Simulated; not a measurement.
Values are calculated unless marked as measured or tabulated.
Valence configurations of Bh II (all share [Rn]). Level of theory: scalar-relativistic Kohn-Sham, PBE, spin-unpolarised, spherical densities, point nucleus (a radial shooting solver on a logarithmic mesh with Libxc functionals). Energies are relative to 5f14 6d4 7s2; eigenvalues in eV.

valence	E (eV)	e(5f)	e(6d)	e(7p)	e(7s)
5f14 6d4 7s2	0.000	-45.742	-12.961	-	-15.040
5f14 6d5 7s1	2.254	-44.056	-11.958	-	-14.396
5f14 6d4 7s1.5 7p0.5	4.050	-46.762	-13.797	-7.499	-15.698
5f14 6d4 7s1 7p1	8.195	-47.756	-14.603	-7.940	-16.324
5f14 6d4 7p2	16.745	-49.680	-16.136	-8.774	-
5f13 6d4 7s2 7p1	43.013	-55.614	-17.009	-8.398	-17.531
5f13 6d5 7s1 7p1	43.759	-53.672	-15.847	-8.077	-16.824
5f13 6d4 7s1 7p2	52.324	-57.564	-18.589	-9.231	-18.719
5f12 6d4 7s2 7p2	94.705	-65.741	-21.182	-9.691	-19.952
5f12 6d3 7s2 7p3	107.06	-69.824	-23.991	-10.779	-21.793

NIST lists [Rn] 5f14 6d4 7s2 as the ground configuration; this level of theory agrees among the configurations tried. The energies are those of spherical spin-averaged densities, not of single terms.

Run times: 10 timed runs behind this took 0.28 to 0.3 s of wall time each (median 0.29 s), on one thread (processor not recorded).
